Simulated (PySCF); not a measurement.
Computed with PySCF with PBE-D3(BJ)/def2-TZVP // r2SCAN-D4/def2-TZVP. Isolated molecules, 0 K electronic values unless said otherwise. One relaxed conformer stands for a flexible species; it need not be the lowest. 

Reference species (SMILES): `S1COC1` (neutral, multiplicity 1).

```yaml
LUMO: -1.50 eV
S1 oscillator strength: 0.000
```

Changed species: `SC(C)=O` (O–C–S–H torsion 0°).

Q: Predict the effect on the LUMO and S1 oscillator strength.

A: the LUMO falls by 0.27 eV, to -1.77 eV; the S1 oscillator strength stays essentially unchanged.
